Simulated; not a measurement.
Input:

Input:
```yaml
crystal:
  periodic: [false, false, false]
  atoms:
    - {symbol: F, position_ang: [-0.00000000, -0.00000000, -1.72816969]}
    - {symbol: F, position_ang: [0.00000000, 0.00000000, 0.00000000]}
    - {symbol: F, position_ang: [0.00000000, 0.00000000, 1.72816969]}
basis:
  gaussian:
    orbitals: def2-TZVPD
hamiltonian:
  xc: {name: B3LYP}
total_charge: -1
magnetization: {spin_polarized: true, initial_magnetization: 2}
```

Q: What final total energy does it print?

A: -299.49106 Eh (B3LYP/def2-TZVPD). The basis has 120 functions.

This state (charge -1, triplet) is run at the relaxed geometry of the species with charge -1 and multiplicity 1, and is a spin state other than that species' own.
